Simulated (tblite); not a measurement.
Compound: C7H12NPSi.
Structure used (GFN2-xTB), in Å, numbered top down from 1:
```xyz
22
C7H12NPSi angstrom
C     -2.797    0.643    0.684
C     -1.964   -0.535    0.181
C     -2.476   -1.014   -1.178
C     -0.512   -0.144    0.073
C      0.446   -0.843    0.784
N      1.753   -0.653    0.800
C      2.322    0.305    0.079
Si     4.212    0.368    0.230
C      1.628    1.184   -0.738
P     -0.086    1.192   -0.974
H     -2.730    1.476   -0.015
H     -2.437    0.978    1.656
H     -3.842    0.357    0.783
H     -2.051   -1.359    0.898
H     -2.407   -0.208   -1.909
H     -1.882   -1.854   -1.533
H     -3.514   -1.330   -1.104
H      0.119   -1.663    1.422
H      4.615    1.777    0.290
H      4.786   -0.232   -0.978
H      4.608   -0.357    1.428
H      2.196    1.932   -1.280
```

Level: GFN2-xTB in tblite, geometry and Hessian alike; calculated harmonic values, unscaled, isolated species. Against measured fundamentals such values can be off by several per cent, at times by over 20. Modes of hydrogen on silicon can be 10 to 20 % off. One conformer, not necessarily the lowest. The optimisation stopped once no atom felt more than 0.01 eV/Å.

Lowest wavenumbers of the output (negative numbers stand for imaginary wavenumbers):
```
mode    cm-1
  1     -30.6
  2      25.4
  3      61.7
  4     137.0
  5     151.9
  6     203.0
  7     209.4
  8     225.6
```

Q: Is this structure a minimum?

A: Not by this Hessian. 1 mode is imaginary beyond 20i (31i cm⁻¹), so at this level the point lies at or near a first-order saddle. The curvature is small, so loose convergence or finite differences may be the whole cause.

Q: Which atoms move in the imaginary mode?

A: 31i: H20 (Si–H hydrogen) 35 %, H19 (Si–H hydrogen) 30 %, H21 (Si–H hydrogen) 30 %. These are shares of the mass-weighted motion.

Q: What is the remedy?

A: Step along that mode in both directions, optimise again with tighter thresholds and repeat the frequencies. The zero-point energy of this point (104.5 kcal/mol) counts the 59 real modes alone, and thermal corrections from it aren't those of a minimum.

Cost: the GFN2-xTB harmonic vibrations run behind this (22 atoms in its input) needed 1.2 s of wall time on one thread of AMD EPYC 9R45, with a peak memory of 0.18 GiB. The host was shared with other jobs, which can slow a run.
